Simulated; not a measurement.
Reactions of `B[CH2][AlH][GeH3]`.

Calculated with an electronic-structure code (gas phase, PBE0-D4/def2-TZVP geometries, no zero-point term in ΔE). CCSD(T)/CBS adds triple-zeta CCSD(T) − MP2 to the extrapolated MP2 energy (def2 sets, frozen cores). This one scheme is used for every species. DFT in def2-TZVPP. B3LYP here is the variant with VWN-RPA as its local correlation; programs differ in this. Elements past krypton have def2 core potentials. For Ge, In, Se outer-core shells are correlated without core-valence functions, which leaves a few kJ/mol of doubt a bond. Scalar relativity is left out up to krypton. One conformer a species, not always the lowest.

| reaction | MP2/CBS(def2) (kcal/mol) | r2SCAN-D4 (kcal/mol) | B3LYP-D4 (kcal/mol) | CCSD/CBS(def2) (kcal/mol) | CCSD(T)/CBS(def2) (kcal/mol) |
| --- | --- | --- | --- | --- | --- |
| `B[CH2][AlH][GeH3]` + `C[NH][InH2]` → `C[N]([GeH3])[InH2]` + `B[CH2][AlH2]` | 2.5 | 7.3 | 6.1 | 4.9 | 4.6 |
| `B[CH2][AlH][GeH3]` + `C=CCF` → `B/C=C/CF` + `[CH3][AlH][GeH3]` | 2.9 | 2.7 | 1.9 | 2.8 | 3.1 |
| `B[CH2][AlH][GeH3]` + `[OH][GeH2][F]` → `[F][GeH2][O][GeH3]` + `B[CH2][AlH2]` | -1.2 | 1.0 | -0.6 | -0.5 | -0.1 |
| `B[CH2][AlH][GeH3]` + `O=C[SeH]` → `O=C[Se][GeH3]` + `B[CH2][AlH2]` | -10.7 | -7.6 | -8.4 | -8.4 | -8.6 |
| `B[CH2][AlH][GeH3]` + `C=C=CC` → `BC(C)=C=C` + `[CH3][AlH][GeH3]` | 0.7 | 1.0 | 0.4 | 1.4 | 1.4 |
| `B[CH2][AlH][GeH3]` + `CN[SiH2]Cl` → `BN(C)[SiH2]Cl` + `[CH3][AlH][GeH3]` | -23.5 | -22.5 | -23.7 | -23.3 | -23.4 |
| `B[CH2][AlH][GeH3]` + `OC#C[SiH3]` → `[SiH3]C#C[O][GeH3]` + `B[CH2][AlH2]` | -3.9 | -1.9 | -3.5 | -2.3 | -2.2 |
| `B[CH2][AlH][GeH3]` + `N=CO` → `BN=CO` + `[CH3][AlH][GeH3]` | -15.1 | -17.2 | -18.3 | -14.9 | -14.8 |
| `B[CH2][AlH][GeH3]` + `NC(=O)S` → `BNC(=O)S` + `[CH3][AlH][GeH3]` | -20.1 | -19.7 | -20.9 | -20.6 | -20.4 |
| `B[CH2][AlH][GeH3]` + trifluoromethane → `F[C](F)(F)[GeH3]` + `B[CH2][AlH2]` | 17.3 | 17.1 | 16.4 | 17.6 | 17.4 |

Largest T1 diagnostic: 0.016, for `C[NH][InH2]`.

Wall-clock times of runs on species here (5 to 12 atoms): PBE0-D4/def2-TZVPP single point (23 runs), 0.65 to 4.1 s each on 2 to 4 threads, plus one NVIDIA H100 GPU for one of the runs; PBE0-D4/def2-TZVP vibrational analysis (17 runs), 11 s to 3.1 min each on 2 to 4 threads, plus one NVIDIA H100 GPU for one of the runs. They ran on various AMD EPYC, Arm Neoverse and Intel Xeon processors (where recorded). Some hosts and some GPUs were shared, and the program was a development build.
